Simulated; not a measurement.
Consider the ligand exchange at a B–C bond: `FB(Cl)CCl` + CH₃SH → `CSB(F)Cl` + `CCl`.

Calculated with an electronic-structure code (gas phase, PBE0-D4/def2-TZVP geometries, no zero-point term in ΔE). CCSD(T)/CBS adds triple-zeta CCSD(T) − MP2 to the extrapolated MP2 energy (def2 sets, frozen cores). This one scheme is used for every species. Functionals use def2-TZVPP. Each species was taken in one conformer, which may not be the lowest.

`FB(Cl)CCl`:

Cartesian coordinates in Å:
```
F -0.797 0.377 1.710
B 0.060 0.482 0.718
Cl 1.171 1.831 0.728
C 0.047 -0.569 -0.447
Cl -1.170 0.086 -1.592
H -0.300 -1.553 -0.132
H 0.988 -0.655 -0.985
```

CH₃SH:

Cartesian coordinates in Å:
```
C -0.120 0.468 0.091
S 0.508 -0.898 -0.910
H -1.164 0.318 0.362
H -0.047 1.359 -0.532
H 0.484 0.619 0.985
H 0.339 -1.865 0.004
```

`CSB(F)Cl`:

```xyz
8

C    -0.892    0.909    0.221
S    -0.386   -0.258   -1.068
B     1.010   -1.056   -0.298
F     1.418   -0.733    0.918
Cl    1.876   -2.305   -1.170
H    -1.756    1.446   -0.168
H    -1.176    0.381    1.129
H    -0.094    1.616    0.436
```

`CCl`:

Z-matrix (Å, degrees):
```
C
Cl 1 1.773
H 1 1.088 2 108.6
H 1 1.087 2 108.7 3 -120.0
H 1 1.088 2 108.7 3 120.0
```

**Question.** Is it downhill or uphill in electronic energy at CCSD(T)/CBS, and by how much? (Best estimate.)

**Answer.** The calculation gave: Downhill: ΔE = -73.7 kJ/mol.

**Question.** What do these levels give: PBE-D4, revPBE-D4, B2PLYP, PBE, LC-ωPBE, MP2/def2-SVP? (Estimate.)

**Answer.** Computed: PBE-D4 -78.5, revPBE-D4 -78.6, B2PLYP -74.8, PBE -78.0, LC-ωPBE -74.0, MP2/def2-SVP -75.8 kJ/mol.

Largest T1 diagnostic among the species: 0.012.

Leaving LDA and LC-ωPBE aside and taking each functional with its dispersion term where it has one, the values, not all of them listed here, spread over 7.5 kJ/mol, from r2SCAN-D4 to ωB97M-V. In def2-TZVPP, CCSD(T) changes the Hartree–Fock value by −3.7 kJ/mol (the triples alone add −2.1 kJ/mol) and MP2 changes it by −8.9 kJ/mol.

Wall times of runs on species here (5 to 8 atoms): LC-wPBE/def2-TZVPP single point (2 runs), 0.4 to 3.3 s each; revPBE-D4/def2-TZVPP single point (4 runs), 0.3 to 3.7 s each; PBE0-D4/def2-TZVPP single point (4 runs), 0.35 to 8.1 s each; B97M-V/def2-TZVPP single point (4 runs), 0.9 to 13 s each; PBE0-D4/def2-TZVP relaxation (4 runs), 2.7 to 90 s each; PBE0-D4/def2-TZVP vibrational analysis (4 runs), 7.5 s to 3.5 min each. They ran on 2 to 4 threads of Arm Neoverse V1 or Intel Xeon 6975P-C (where recorded). Some hosts were shared, and the program was a development build.
